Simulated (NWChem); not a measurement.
```
               SMILES   formula  geometry optimised at
-  ------------------  --------  ---------------------
A          CO[SiH2]Cl  CH5ClOSi          PBE0/def2-SVP
B         C(B(F)F)C=O  C2H3BF2O          PBE0/def2-SVP
C     F[SiH](F)[SiH3]   Si2H4F2    PBE-D3(BJ)/def2-SVP
D  [OH][Sc]([OH])[Cl]  ScH2O2Cl    PBE-D3(BJ)/def2-SVP
```

Task: Rank by dipole moment, lowest first, as NWChem gives it at PBE/pcseg-1. Flexible species stand in one conformer each, which need not be the lowest.

Result: A (1.69 D), C (1.98 D), B (3.32 D), D (4.06 D)
